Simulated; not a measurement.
A geometry optimisation was started from the structure below. WO2Cl2, start shape: square planar, trans Cl/O, Cl/O.

```xyz
5

W      0.1236     0.1236     0.0000
O      2.2798     0.1236     0.0000
O      0.1236     2.2798     0.0000
Cl    -2.6505     0.1236     0.0000
Cl     0.1236    -2.6505     0.0000
```
Charge 0, spin multiplicity 1.

### Question
Does this structure survive relaxation with B3LYP (VWN5)/def2-TZVP with def2 ECPs, restricted as run, and what comes out?

### Answer
After 10 energy evaluations the energy has fallen by 709.9 kJ/mol and the intended bonds are there, in a shape that is four-coordinate with largest angles of 172° and 172°, trans Cl/O, Cl/O. The end point (C2v): saddle of order 2, 261i, 75i cm⁻¹. The lowest imaginary mode moves mainly O2, O3.
Pushed off the saddle, the structure relaxes by a further 397.0 kJ/mol and now the bonds are those of the previous point, in a shape that is tetrahedral (now against before: Cl–W 2.27 against 2.41 Å; sorted bond angles differing by up to 63°). The end point (C2v): minimum.

Final distances W1–O2 1.705 Å, W1–O3 1.705 Å, W1–Cl4 2.273 Å, W1–Cl5 2.273 Å; angles at W1 107, 109, 109, 109, 109, 113°.

Spin–orbit coupling is left out, which matters for heavy atoms. Bonds are judged by distance (1.2 times the sum of covalent radii, 1.32 for bridging hydrogen, 1.5 where pieces are held stiffly; atoms across a flat four-ring of two O, N, S or halogen bridges, and doubly bridged s-block atoms, are not joined).
